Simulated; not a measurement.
Species: Cd XIII. Configuration: [Kr] (the NIST ground configuration).

Method: scalar-relativistic Kohn-Sham, r2SCAN, spin-polarised, spherical densities, finite nucleus; meta-GGA in the generalised Kohn-Sham scheme; Fermi nuclear charge, rms radius 4.6087 fm; computed with a radial shooting solver on a logarithmic mesh with Libxc functionals.

Energy parts (eV):
part                       energy
total                 -151003.355
kinetic                157202.942
electron-nucleus      -355544.439
Hartree                 51303.322
exchange-correlation    -3965.179

Orbitals (lengths in bohr, moments of r in powers of bohr; <r^-3> diverges for s and p1/2):
1s: occ. 2; eigenvalue (eV) -26839.78; <r> 0.03040
2s: occ. 2; eigenvalue (eV) -4225.595; <r> 0.1315
2p: occ. 6; eigenvalue (eV) -3816.277; <r^-3> 4070; <r> 0.1148
3s: occ. 2; eigenvalue (eV) -1001.373; <r> 0.3561
3p: occ. 6; eigenvalue (eV) -865.9242; <r^-3> 746.6; <r> 0.3547
3d: occ. 10; eigenvalue (eV) -655.4298; <r^-3> 102.4; <r> 0.3317
4s: occ. 2; eigenvalue (eV) -341.1605; <r> 0.8167
4p: occ. 6; eigenvalue (eV) -296.8662; <r^-3> 160.8; <r> 0.8570
4d: occ. 0; eigenvalue (eV) -229.1089; <r^-3> 19.60; <r> 0.9266
5s: occ. 0; eigenvalue (eV) -159.2582; <r> 1.556

The highest occupied level is 4p at -296.87 eV. For comparison, the ionisation energy in NIST's Atomic Spectra Database is 305 eV (theoretical). In exact Kohn-Sham theory the highest level is minus the ionisation energy, but local and semilocal functionals leave it too shallow, through self-interaction and a potential that decays too fast; potentials with the right tail come closer.

The run behind this took 0.16 s on one thread (processor not recorded).
